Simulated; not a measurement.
The rhodium ion Rh20+, 25 electrons, occupied as [Ar] 3d6.75 4d0.25 (fractional occupations, a model configuration).

All-electron calculation, scalar-relativistic Kohn-Sham, PBE, spin-polarised, spherical densities, point nucleus; open shells are filled with parallel spins first (spin-orbit coupling, left out, can overturn this in heavy ions). Program: a radial shooting solver on a logarithmic mesh with Libxc functionals.

Energy parts (eV):
total: -124655.195
kinetic: 129298.795
electron-nucleus: -283997.532
Hartree: 33218.836
exchange-correlation: -3175.293

Orbitals (lengths in bohr, moments of r in powers of bohr; r(90%) holds 90 % of the orbital's charge):
orbital  occ.  eigenvalue (eV)  r(90%)   <1/r>     <r^2>
1s up       1        -23709.70  0.0585   47.05  0.001438
1s down     1        -23709.66  0.0585   47.05  0.001438
2s up       1        -4003.231   0.219   10.68   0.02361
2s down     1        -3995.980   0.218   10.69   0.02356
2p up       3        -3658.410   0.201   10.34   0.01858
2p down     3        -3652.975   0.200   10.35   0.01852
3s up       1        -1192.846   0.549   3.891    0.1602
3s down     1        -1184.119   0.550   3.877    0.1609
3p up       3        -1079.561   0.553   3.733    0.1585
3p down     3        -1070.628   0.555   3.718    0.1594
3d up       5        -906.9734   0.530   3.539    0.1359
3d down  1.75        -896.4335   0.533   3.526    0.1373
4s up       0        -543.1233    1.10   1.831    0.6802
4s down     0        -538.9914    1.10   1.830    0.6807
4p up       0        -501.4320    1.14   1.753    0.7175
4p down     0        -497.2150    1.14   1.752    0.7180
4d up    0.25        -439.2631    1.18   1.639    0.7514
4d down     0        -434.7985    1.18   1.640    0.7523
4f up       0        -378.4190    1.16   1.460    0.6943
4f down     0        -374.1730    1.16   1.454    0.6972
5d up       0        -264.6053    2.00  0.9878     2.266

The highest occupied level is 4d up at -439.26 eV. The configuration is held as typed, so some empty levels lie below it. Summed over all electrons, <r^2> = 2.544 bohr^2, which gives a Langevin (diamagnetic) susceptibility term of -2.01 x 10^-6 cm^3/mol. The density falls to 0.001 e/bohr^3 at r = 1.48 bohr.

Run time: the calculation behind this needed 0.23 s on one thread (processor not recorded).
